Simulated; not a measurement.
Relaxation of C2H9AsGeSi (14 atoms, charge 0, multiplicity 1), to a largest force component of 0.015 eV/Å in at most 40 steps.

These are results of RHF/def2-SVP, not measurements.

```xyz
14
Properties=species:S:1:pos:R:3
C -1.729 0.756 -0.810
As -1.447 -0.447 0.673
Si -3.117 0.571 1.889
C -4.538 -0.612 1.233
Ge -3.376 -1.736 0.103
H -0.829 1.150 -1.293
H -2.374 0.295 -1.582
H -2.285 1.705 -0.447
H -3.368 1.903 1.490
H -2.947 0.326 3.347
H -5.192 -0.061 0.621
H -4.962 -1.200 2.041
H -3.700 -1.613 -1.441
H -3.255 -3.206 0.657
```

Problem. Where does it end, and by what steps?

Solution. The run converged. The force dipped under the threshold on the way, but the program's further checks kept it going. After 19 steps the energy has fallen by 0.801 eV; H7 moved furthest, 1.08 Å.

```
step  energy less start (eV)  largest force component (eV/Å)  accepted
   0                  0.0000                           2.849       yes
   1                 -0.6139                           1.237       yes
   2                 -0.6997                           0.352       yes
   3                 -0.7155                           0.515       yes
   4                 -0.7443                           0.139       yes
   5                 -0.7642                           0.121       yes
   6                 -0.7827                           0.142       yes
   7                 -0.7703                           0.748        no
   8                 -0.7909                           0.070       yes
   9                 -0.7948                           0.137       yes
  10                 -0.7971                           0.172       yes
  11                 -0.7986                           0.035       yes
  12                 -0.7989                           0.011       yes
  13                 -0.7996                           0.054       yes
  14                 -0.7996                           0.088       yes
  15                 -0.8004                           0.053       yes
  16                 -0.8009                           0.015       yes
  17                 -0.8012                           0.024       yes
  18                 -0.8013                           0.029       yes
  19                 -0.8013                           0.012       yes
```

```xyz
14
Properties=species:S:1:pos:R:3
C -1.733 0.854 -1.012
As -1.416 -0.428 0.484
Si -3.067 0.441 2.005
C -4.537 -0.513 1.255
Ge -3.455 -1.786 0.169
H -1.157 1.757 -0.814
H -1.362 0.406 -1.934
H -2.778 1.129 -1.152
H -3.204 1.919 1.992
H -2.788 -0.003 3.393
H -5.124 0.127 0.589
H -5.224 -0.970 1.969
H -3.922 -1.932 -1.286
H -3.353 -3.170 0.823
```

Time of the run: 110 s on 2 threads of Arm Neoverse V1 (shared host), peak memory 0.52 GiB.
